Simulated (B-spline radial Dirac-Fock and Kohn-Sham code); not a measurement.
## Radiative decay of the L3 hole in Hs⁺

System: the Hs⁺ ion, 1s2 2s2 2p6 3s2 3p6 3d10 4s2 4p6 4d10 4f14 5s2 5p6 5d10 5f14 6s2 6p6 6d5 7s2 (predicted ground configuration).

Calculated with a radial atomic solver, using independent-particle radiative and Coulomb Auger rates from relativistic LDA hole-state orbitals, with Dirac-Fock energies.

```
        line  multipole  energy (eV)  rate (s⁻¹)  share (%)
  Lℓ (L3-M1)         E1      15693.7    6.51e+14       5.68
       L3-M2         E2      16185.2    8.79e+12     0.0767
       L3-M3         E2      18289.7    8.43e+12     0.0735
 Lα2 (L3-M4)         E1      19035.7    8.41e+14       7.34
 Lα1 (L3-M5)         E1      19408.4    7.36e+15       64.2
 Lβ6 (L3-N1)         E1      22356.7    1.69e+14       1.47
       L3-N3         E2      23186.1    2.45e+12     0.0213
Lβ15 (L3-N4)         E1      23548.1    1.79e+14       1.56
 Lβ2 (L3-N5)         E1      23648.0    1.69e+15       14.7
       L3-N6         E2      24125.1    4.08e+12     0.0356
       L3-N7         E2      24153.3    2.20e+13      0.192
 Lβ7 (L3-O1)         E1      24326.9    4.87e+13      0.425
       L3-O4         E1      24743.3    4.16e+13      0.363
 Lβ5 (L3-O5)         E1      24767.1    3.93e+14       3.43
       L3-P1         E1      24879.7    1.11e+13     0.0969
       L3-O7         E2      24948.8    4.30e+12     0.0375
       L3-P4         E1      24987.5    2.26e+12     0.0198
       L3-P5         E1      24989.4    2.02e+13      0.176
```

The listed lines hold 100.0 % of the radiative rate. The radiative width is 7.54 eV in the length form and 7.66 eV in the velocity form; the two differ because the transition energies are not eigenvalue differences of the potential that gave the orbitals.
